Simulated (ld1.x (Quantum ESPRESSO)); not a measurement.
Plane-wave convergence, RRKJ potential for H (Z = 1)

```json
{
 "Element": "H",
 "Generator": "ld1.x (Quantum ESPRESSO) 7.5",
 "Type": "norm-conserving RRKJ (Kleinman–Bylander form)",
 "Functional": "LDA (PZ)",
 "Relativity": "non-relativistic",
 "Frozen core": "none",
 "Valence charge": "1",
 "Reference configuration": "1s1",
 "Partial waves": "1s (bound): rc 1.05 bohr",
 "Local potential": "all-electron potential smoothed inside 0.85 bohr (lloc = -2)",
 "Core correction": "none"
}
```

The pseudo-atom Hamiltonian at the reference potential is diagonalised in spherical Bessel functions j_l(qr) that vanish at 20 bohr, with q² up to the cutoff. All-electron valence levels (Ry): 1s -0.4673.

Problem. How do the lowest levels (Ry) of each channel move with the cutoff, and are there ghosts?

Solution.

| cutoff (Ry) | s #1 | s #2 | p #1 | d #1 | f #1 | Σ f·Δε (mRy) |
| --- | --- | --- | --- | --- | --- | --- |
| 8 | -0.4145 | 0.0150 | 0.0306 | 0.0775 | 0.1194 | 52.8 |
| 12 | -0.4365 | 0.0138 | 0.0306 | 0.0775 | 0.1194 | 30.8 |
| 21 | -0.4563 | 0.0129 | 0.0306 | 0.0775 | 0.1194 | 11.0 |
| 30 | -0.4627 | 0.0126 | 0.0306 | 0.0775 | 0.1194 | 4.6 |
| 45 | -0.4665 | 0.0124 | 0.0306 | 0.0775 | 0.1194 | 0.8 |
| 55 | -0.4671 | 0.0123 | 0.0306 | 0.0775 | 0.1194 | 0.2 |
| 400 | -0.4673 | 0.0123 | 0.0306 | 0.0775 | 0.1194 | 0.0 |

Result: no extra level below or beside the all-electron valence levels (s, p, d, f tested); 10 mRy is reached at 25 Ry and 1 mRy at 45 Ry.

Timing: the run behind this took 0.23 s on one thread (processor not recorded).
